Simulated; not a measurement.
Reactions of C2H3ClFNSi (`C[Si](F)(Cl)C#N`).

Calculated with an electronic-structure code (gas phase, PBE0-D4/def2-TZVP geometries, no zero-point term in ΔE). CCSD(T)/CBS adds triple-zeta CCSD(T) − MP2 to the extrapolated MP2 energy (def2 sets, frozen cores). This one scheme is used for every species. DFT in def2-TZVPP. Elements past krypton have def2 core potentials. For Br, In, Sn outer-core shells are correlated without core-valence functions, which leaves a few kJ/mol of doubt a bond. Scalar relativity is left out up to krypton. One conformer a species, not always the lowest.

```csv
reaction,CCSD(T)/CBS(def2) (kcal/mol)
`C[Si](F)(Cl)C#N` + `[SiH3]Cl` → `C[SiH](F)Cl` + `N#C[SiH2]Cl`,0.6
`C[Si](F)(Cl)C#N` + `[OH][InH][F]` → `N#C[O][InH][F]` + `C[SiH](F)Cl`,22.0
`C[Si](F)(Cl)C#N` + `CCC#CF` → `N#C[Si](F)(F)Cl` + `CC#CCC`,-59.5
`C[Si](F)(Cl)C#N` + `N[SiH2][SiH3]` → `C[SiH](F)C#N` + `N[SiH2][SiH2]Cl`,2.1
`C[Si](F)(Cl)C#N` + `N[Si](N)(N)O` → `C[Si](O)(Cl)C#N` + `N[Si](N)(N)F`,?
`C[Si](F)(Cl)C#N` + `CC(=O)CC(C)=O` → `N#C[SiH](F)Cl` + `CC(=O)C(C)C(C)=O`,?
`C[Si](F)(Cl)C#N` + HBr → `C[Si](F)(Cl)Br` + `C#N`,-15.3
`C[Si](F)(Cl)C#N` + NH₃ → `C[Si](N)(F)Cl` + `C#N`,-8.6
`C[Si](F)(Cl)C#N` + `COB(Cl)Cl` → `CCOB(Cl)Cl` + `N#C[SiH](F)Cl`,11.3
`C[Si](F)(Cl)C#N` + `[NH2][SnH2][F]` → `C[Si](F)(F)C#N` + `[NH2][SnH2][Cl]`,?
```

(1) Fill in the missing values. (Estimate.)

Largest T1 diagnostic: 0.017, for `N#C[O][InH][F]`.

## Answers

(1) Computed: `C[Si](F)(Cl)C#N` + `N[Si](N)(N)O` → `C[Si](O)(Cl)C#N` + `N[Si](N)(N)F`: -3.0 kcal/mol; `C[Si](F)(Cl)C#N` + `CC(=O)CC(C)=O` → `N#C[SiH](F)Cl` + `CC(=O)C(C)C(C)=O`: +13.9 kcal/mol; `C[Si](F)(Cl)C#N` + `[NH2][SnH2][F]` → `C[Si](F)(F)C#N` + `[NH2][SnH2][Cl]`: -20.0 kcal/mol.

Wall times of runs on species here (2 to 18 atoms): PBE0-D4/def2-TZVPP single point (28 runs), 0.3 to 39 s each on 2 to 8 threads, plus one NVIDIA H100 GPU for one of the runs; PBE0-D4/def2-TZVP vibrational analysis (21 runs), 3.5 s to 3.7 min each on 2 to 8 threads, plus one NVIDIA H100 GPU for one of the runs. They ran on various AMD EPYC, Arm Neoverse and Intel Xeon processors (where recorded). Some hosts and some GPUs were shared, and the program was a development build.
